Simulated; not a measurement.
Reactions of `BBO`.

Gas-phase electronic energies from the program, PBE0-D4/def2-TZVP geometries. CCSD(T)/CBS adds triple-zeta CCSD(T) − MP2 to the extrapolated MP2 energy (def2 sets, frozen cores). This one scheme is used for every species. Elements past krypton have def2 core potentials. For Sn outer-core shells are correlated without core-valence functions, which leaves a few kJ/mol of doubt a bond. Each species was taken in one conformer, which may not be the lowest.

(1) Order these by ΔE at CCSD(T)/CBS, lowest first. (Best estimate.)
A. `BBO` + `OBF` → `OBOBF` + BH₃
B. `BBO` + `COC` → `BBCOC` + H₂O
C. `BBO` + H₂O → `OBO` + BH₃
D. `BBO` + `[OH][SnH3]` → `OB[O][SnH3]` + BH₃
E. `BBO` + `CN[SiH2]Cl` → `BN(C)[SiH2]Cl` + `BO`
F. `BBO` + `CC(=N)S` → `CC(=N)SBO` + BH₃
G. `BBO` + `OCS` → `OBSCO` + BH₃

Largest T1 diagnostic: 0.014, for `OB[O][SnH3]`.

Answers

(1) D (-41.9 kcal/mol), E (-39.4 kcal/mol), C (-37.1 kcal/mol), A (-31.3 kcal/mol), G (-25.2 kcal/mol), F (-20.9 kcal/mol), B (+29.1 kcal/mol).

Wall-clock times of runs on species here: PBE0-D4/def2-TZVP vibrational analysis (12 runs), 0.8 s to 3.1 min each. They ran on 2 to 4 threads of various AMD EPYC, Arm Neoverse and Intel Xeon processors (where recorded). Some shared hosts; development build.
